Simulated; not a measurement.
All-electron atom: the radon ion Rn+ in [Hg] 6p5 (the NIST ground configuration).

Calculated with a radial shooting solver on a logarithmic mesh with Libxc functionals: scalar-relativistic Kohn-Sham, PBE, spin-unpolarised, spherical densities, point nucleus.

Energy parts (eV):
total: -640995.92
kinetic: 735690.58
electron-nucleus: -1608074.09
Hartree: 242796.17
exchange-correlation: -11408.58

Orbitals (lengths in bohr, moments of r in powers of bohr; r(90%) holds 90 % of the orbital's charge):
| orbital | occ. | eigenvalue (eV) | r(90%) | <r^2> |
|---|---|---|---|---|
| 1s | 2 | -98662.34 | 0.0277 | 0.0003147 |
| 2s | 2 | -17973.46 | 0.0985 | 0.004747 |
| 2p | 6 | -15234.82 | 0.0947 | 0.004119 |
| 3s | 2 | -4415.123 | 0.239 | 0.03045 |
| 3p | 6 | -3641.102 | 0.248 | 0.03196 |
| 3d | 10 | -2901.456 | 0.233 | 0.02652 |
| 4s | 2 | -1059.784 | 0.510 | 0.1434 |
| 4p | 6 | -806.4795 | 0.552 | 0.1654 |
| 4d | 10 | -528.7750 | 0.592 | 0.1832 |
| 4f | 14 | -226.1122 | 0.639 | 0.1963 |
| 5s | 2 | -211.0626 | 1.09 | 0.6608 |
| 5p | 6 | -137.1887 | 1.25 | 0.8519 |
| 5d | 10 | -55.6355 | 1.59 | 1.323 |
| 6s | 2 | -30.7820 | 2.64 | 3.782 |
| 6p | 5 | -15.9458 | 3.44 | 6.243 |

The highest occupied level is 6p at -15.946 eV. For comparison, the ionisation energy in NIST's Atomic Spectra Database is 19.0 eV (theoretical). In exact Kohn-Sham theory the highest level is minus the ionisation energy, but local and semilocal functionals leave it too shallow, through self-interaction and a potential that decays too fast; potentials with the right tail come closer. The density falls to 0.001 e/bohr^3 at r = 4.27 bohr.

Beside tabulated values, note that spin-unpolarised runs miss the spin-polarisation part of the exchange energy of open shells, and scalar-relativistic runs lack spin-orbit coupling.

Run time: the run behind this needed 0.22 s on one thread (processor not recorded).
